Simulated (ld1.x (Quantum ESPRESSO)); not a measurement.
## Pseudopotential generation for Mn (Z = 25): PAW, PBE, scalar-relativistic.

- Element: manganese
- Generator: ld1.x (Quantum ESPRESSO) 7.5
- Type: PAW
- Functional: PBE
- Relativity: scalar-relativistic
- Frozen core: [Ne]
- Valence charge: 15
- Reference configuration: 3s2 3p6 3d5 4s2 4p0
- Partial waves: 3s (bound): rcut 1.15, rcutus 1.55 bohr; 4s (bound): rcut 1.15, rcutus 1.55 bohr; 3p (bound): rcut 1.25, rcutus 1.30 bohr; 4p (bound, empty): rcut 1.25, rcutus 1.30 bohr; 3d (bound): rcut 1.75, rcutus 1.85 bohr; 3d channel at 0.05 Ry: rcut 1.75, rcutus 1.85 bohr
- Local potential: all-electron potential smoothed inside 1.25 bohr (lloc = -2)
- Core correction: a·sin(br)/r model core, default radius (ld1.x builds one for every PAW set, though the input has nlcc=.false.)
- Augmentation charge: PSQ, inside the norm-conserving radii

All-electron outer shells of the reference configuration (PBE, scalar-relativistic, ld1.x):

```csv
shell,level (eV),outermost node (bohr),outermost maximum (bohr)
2s,-743.95,0.08,0.23
2p,-630.19,–,0.19
3s,-85.88,0.34,0.74
3p,-54.59,0.31,0.75
3d,-6.77,–,0.76
4s,-5.11,1.05,2.51
4p,-1.37,1.16,3.43
```

What the tests gave:

```
Largest excitation error                  : -5.4 meV (all-electron minus pseudo) for 3s2 3p6 3d6 4s0 4p0, out of 7 test configurations
Lowest eigenvalue of the overlap operator : -0.29 (s channel); it is negative, so in a basis up to 400 Ry S is not positive definite and the file is unfit for use
Density cutoff estimated by the generator : 208 Ry
```

The ghost test of this file was not conclusive. Its overlap operator is not positive definite in a basis up to 400 Ry (lowest eigenvalue s -0.29), so the file is unfit for use: the generalised eigenproblem breaks down once the basis is large enough, and its test numbers describe a broken file.

Generation and tests took about 2.1 s on one core of a shared server CPU.
